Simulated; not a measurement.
Ideal-gas functions of CH3InO4, SMILES `O=[C](O)[In]([OH])[OH]` at 800 K and 1 bar, from a frequency run at PBE0-D4/def2-TZVP.

Molar mass 193.85 g/mol, point group C1 (symmetry number 1), electronic degeneracy 1, moments of inertia 132.518, 370.575, 422.861 u Å². Harmonic wavenumbers (cm⁻¹, unscaled): 25, 72, 95, 130, 210, 282, 290, 347, 442, 597, 611, 670, 698, 792, 838, 1131, 1297, 1812, 3681, 3877, 3896.

Use S(trans) = R[1.5 ln M + 2.5 ln T − 1.1517]; rotational temperatures θ = 24.2544 K / I; S(rot) = R[ln(√π/σ · √(T³/θAθBθC)) + 1.5]; for each mode x = 1.438777 ν̃/T, S = R[x/(eˣ − 1) − ln(1 − e⁻ˣ)] and H = RT x/(eˣ − 1); 1 cm⁻¹ = 0.0119627 kJ/mol; R = 8.31446 J/(mol·K).

Problem. By hand: the entropy, in J/(mol·K).

Solution. Translation 195.1. Rotation: θ = 0.183, 0.0655, 0.0574 K, giving 130.9. Vibration, mode by mode: 34.11, 25.32, 23.02, 20.42, 16.46, 14.05, 13.82, 12.37, 10.44, 8.11, 7.94, 7.25, 6.95, 6.04, 5.65, 3.71, 2.93, 1.41, 0.08, 0.06, 0.06, in all 220.2. Electronic 0.0. Sum 546.2 J/(mol·K).

Problem. By hand: H − E and G − E in kJ/mol, counted from the electronic energy.

Solution. Zero-point energy ½ × 21793 × 0.0119627 = 130.4; thermal vibration 74.2; translation, rotation and pV give 4 RT = 26.6. H − E = 231.2 kJ/mol, and G − E = 231.2 − 800 × 546.2/1000 = -205.8 kJ/mol.

Vibration gives 40 % of the entropy, 102.9 J/(mol·K) of it from the modes under 150 cm⁻¹: soft modes count most, and the harmonic formula is weakest for them. The sum counts one conformer and one mirror image; others add a mixing term.

Wall-clock times of runs on this molecule (9 atoms): PBE0-D4/def2-TZVP relaxation, 66 s; PBE0-D4/def2-TZVP vibrational analysis, 2.6 min. They ran on 4 threads of Arm Neoverse V1. The hosts were shared, so the times are rough. The program was a development build.
